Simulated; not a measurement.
Exchange energies: the exact (Fock) value of the Kohn-Sham orbitals and density-functional approximations, in hartree. Species: Rn [Rn]; Og [Rn] 5f14 6d10 7s2 7p6. Method: non-relativistic Kohn-Sham, exchange-only PBE, spin-polarised, spherical densities, point nucleus; computed with a radial shooting solver on a logarithmic mesh with Libxc functionals. Every spin shell is full or empty, so the densities are truly spherical. Functionals are evaluated on that one density, not self-consistently.

functional        Rn        Og
exact       -387.297  -645.688
LDA          -372.89   -624.89
PBE          -385.83   -643.38
WC           -384.82   -642.07
SOGGA        -380.36   -635.52
G96          -388.96   -648.57
TPSS         -385.43   -642.21
revTPSS      -383.68   -639.88
MS2          -384.57   -641.07
Tao-Mo       -383.93   -640.23
MVS          -387.45   -645.54

Run times: of two timed runs behind this, the shorter took 0.27 s of wall time and the longer 0.34 s, on one thread (processor not recorded).
